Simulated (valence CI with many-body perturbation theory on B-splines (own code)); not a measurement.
## E1 transitions of Hs VI

Calculated by configuration interaction combined with many-body perturbation theory (CI+MBPT): three valence electrons over a frozen Dirac-Fock core [Rn] 5f14, a basis of 7 s, 7 p, 8 d, 6 f, 4 g, 1 h functions for each j, with the one-electron correlation potential Σ1, the two-electron term Σ2, the three-electron term Σ3, Breit, model QED; selected CI, second order for the rest, scaled by the run's own slope (own B-spline code, finite nucleus).

No measured levels were compared; by estimate terms of the open shell hold to 2 to 4 % of their energy, and close levels can change places; different configurations can be misplaced against each other by 1,000 to 8,000 cm⁻¹. The list stops below the first excitations out of the core.

Lines 151 to 200 of 600 in falling wavelength, among levels below 242160 cm⁻¹, chosen from the strongest by gf and those to the six lowest levels. Wavelengths and rates use the calculated energies, so an error of 2000 cm⁻¹ moves a line at 847.0 Å by 1.7 % and its rate by three times that or more. Electric multipoles are in the length gauge, E1 and E2 with the static RPA response of the core. Weak lines are less certain than strong ones. Lines between different terms over intervals too small for the method are left out, as are lines whose strength nearly cancels. Where a level lies close to another of its J and parity, the split of strength between their lines is uncertain. The highest levels of a list are the least certain.

Levels are named by their leading jj configuration (3d3/2^4 stands for four electrons in 3d with j = 3/2), which in mixed levels can hold well under half, so a name can repeat and another be missing. Letters in brackets count levels of one name in rising energy.

```tsv
λ vac (Å)	Upper	Lower	A (s⁻¹)	S (a.u.)
847.0	(6d5/2^2 7p1/2) J=3/2	(6d3/2 6d5/2^2) J=5/2 [b]	1.57e+08	1.89e-01
845.8	(6d5/2^2 7p3/2) J=9/2	(6d5/2^2 7s) J=7/2	1.36e+09	4.06e+00
845.0	(6d5/2^2 7p3/2) J=3/2 [a]	(6d5/2^2 7s) J=3/2	1.39e+09	1.65e+00
844.9	(6d5/2 7s 7p1/2) J=5/2	(6d3/2 6d5/2 7s) J=5/2 [b]	3.67e+08	6.56e-01
842.9	(7s^2 7p1/2) J=1/2	(6d5/2^2 7s) J=1/2	6.65e+08	3.93e-01
842.9	(6d3/2 6d5/2 7p1/2) J=5/2 [a]	(6d3/2^2 6d5/2) J=7/2	1.77e+07	3.14e-02
841.0	(6d3/2 6d5/2 7p3/2) J=7/2 [a]	(6d3/2 6d5/2 7s) J=5/2 [b]	1.29e+08	3.04e-01
840.9	(6d5/2^2 7p1/2) J=7/2	(6d3/2 6d5/2^2) J=5/2 [a]	7.10e+08	1.67e+00
840.8	(6d3/2 6d5/2 7p3/2) J=3/2 [b]	(6d5/2^3) J=5/2	1.61e+08	1.89e-01
839.8	(6d3/2 6d5/2 7p3/2) J=9/2 [a]	(6d3/2 6d5/2 7s) J=9/2	1.43e+08	4.18e-01
838.0	(6d3/2 6d5/2 7p3/2) J=7/2 [a]	(6d3/2 6d5/2 7s) J=9/2	1.19e+08	2.76e-01
832.3	(6d5/2 7s 7p1/2) J=5/2	(6d3/2 6d5/2 7s) J=3/2 [a]	1.86e+08	3.18e-01
832.2	(6d5/2 7s 7p1/2) J=3/2	(6d3/2 6d5/2 7s) J=1/2	1.47e+09	1.68e+00
831.9	(6d3/2 6d5/2 7p3/2) J=5/2 [a]	(6d3/2 6d5/2 7s) J=5/2 [b]	4.07e+08	6.94e-01
831.2	(6d3/2^2 7p3/2) J=7/2	(6d3/2 6d5/2^2) J=5/2 [b]	5.40e+08	1.22e+00
829.1	(6d3/2 6d5/2 7p1/2) J=5/2 [a]	(6d3/2^2 6d5/2) J=3/2	9.03e+08	1.52e+00
828.8	(6d3/2 7s 7p3/2) J=3/2 [a]	(6d5/2^2 7s) J=3/2	7.59e+08	8.53e-01
827.8	(6d3/2 6d5/2 7p3/2) J=9/2 [b]	(6d3/2 6d5/2 7s) J=7/2 [b]	1.73e+09	4.84e+00
827.0	(6d3/2^2 7p3/2) J=5/2	(6d3/2 6d5/2^2) J=7/2 [b]	3.51e+08	5.88e-01
825.2	(6d3/2 6d5/2 7p3/2) J=3/2 [a]	(6d3/2 6d5/2 7s) J=5/2 [b]	6.36e+08	7.05e-01
825.1	(6d3/2 7s 7p3/2) J=3/2 [b]	(6d5/2^2 7s) J=1/2	1.53e+08	1.70e-01
824.6	(6d3/2 6d5/2 7p3/2) J=5/2 [b]	(6d3/2 6d5/2 7s) J=3/2 [b]	9.38e+08	1.56e+00
824.4	(6d5/2^2 7p3/2) J=7/2 [a]	(6d5/2^2 7s) J=7/2	2.87e+08	6.34e-01
822.1	(6d5/2^2 7p3/2) J=5/2 [a]	(6d5/2^2 7s) J=7/2	3.20e+08	5.26e-01
820.3	(6d5/2^2 7p1/2) J=9/2	(6d3/2 6d5/2^2) J=11/2	1.15e+09	3.14e+00
819.6	(6d3/2 6d5/2 7p3/2) J=5/2 [c]	(6d3/2 6d5/2 7s) J=7/2 [b]	1.24e+08	2.01e-01
816.7	(6d3/2 6d5/2 7p3/2) J=7/2 [a]	(6d3/2 6d5/2 7s) J=5/2 [a]	9.79e+08	2.10e+00
816.4	(6d3/2 6d5/2 7p3/2) J=7/2 [c]	(6d5/2^3) J=5/2	1.70e+08	3.66e-01
816.1	(6d3/2 6d5/2 7p3/2) J=7/2 [c]	(6d3/2 6d5/2 7s) J=7/2 [b]	7.74e+08	1.66e+00
814.8	(6d3/2 6d5/2 7p3/2) J=5/2 [d]	(6d3/2 6d5/2 7s) J=7/2 [b]	1.55e+08	2.49e-01
814.8	(6d5/2^2 7p3/2) J=7/2 [b]	(6d5/2^2 7s) J=7/2	1.83e+09	3.91e+00
813.2	(6d3/2 6d5/2 7p3/2) J=3/2 [a]	(6d3/2 6d5/2 7s) J=3/2 [a]	1.47e+08	1.56e-01
812.3	(6d3/2 6d5/2 7p1/2) J=3/2 [a]	(6d3/2^2 6d5/2) J=1/2	1.14e+09	1.20e+00
811.7	(6d5/2^2 7p3/2) J=3/2 [b]	(6d5/2^2 7s) J=1/2	2.51e+09	2.65e+00
811.6	(6d3/2 6d5/2 7p3/2) J=5/2 [c]	(6d3/2 6d5/2 7s) J=3/2 [b]	1.89e+08	2.99e-01
808.4	(6d5/2^2 7p1/2) J=5/2	(6d3/2 6d5/2^2) J=3/2 [a]	3.80e+08	5.95e-01
808.1	(6d5/2^2 7p3/2) J=7/2 [a]	(6d5/2^2 7s) J=5/2	2.58e+09	5.37e+00
808.1	(6d3/2 6d5/2 7p3/2) J=5/2 [a]	(6d3/2 6d5/2 7s) J=5/2 [a]	8.55e+08	1.34e+00
807.3	(6d5/2^2 7p3/2) J=5/2 [b]	(6d5/2^2 7s) J=3/2	6.96e+08	1.08e+00
805.9	(6d3/2^2 7p1/2) J=3/2	(6d3/2^3) J=3/2	2.73e+09	2.82e+00
805.9	(6d5/2^2 7p3/2) J=5/2 [a]	(6d5/2^2 7s) J=5/2	7.20e+08	1.12e+00
805.6	(6d3/2 7s 7p1/2) J=3/2 [a]	(6d3/2 6d5/2^2) J=1/2	1.39e+08	1.44e-01
805.3	(6d3/2 7s 7p1/2) J=5/2	(6d3/2 6d5/2^2) J=5/2 [b]	7.86e+08	1.22e+00
805.2	(6d5/2^2 7p1/2) J=7/2	(6d3/2^2 7s) J=5/2	7.46e+07	1.54e-01
804.7	(6d3/2 6d5/2 7p3/2) J=7/2 [b]	(6d3/2 6d5/2 7s) J=5/2 [b]	1.66e+09	3.41e+00
803.4	(6d3/2 6d5/2 7p1/2) J=7/2 [a]	(6d3/2^2 6d5/2) J=5/2 [a]	4.60e+08	9.42e-01
802.0	(6d3/2 6d5/2 7p3/2) J=7/2 [b]	(6d3/2 6d5/2 7s) J=9/2	4.17e+08	8.50e-01
801.8	(6d3/2 6d5/2 7p3/2) J=3/2 [a]	(6d3/2 6d5/2 7s) J=5/2 [a]	1.04e+09	1.06e+00
801.5	(6d5/2^2 7p1/2) J=5/2	(6d3/2^2 7s) J=5/2	1.30e+08	1.99e-01
801.0	(6d3/2 7s 7p3/2) J=5/2	(6d5/2^2 7s) J=7/2	1.52e+09	2.32e+00
```

Run time: the calculation behind this took 1.7 min on one thread of Intel Xeon at 2.3 GHz. The host was shared with other jobs.
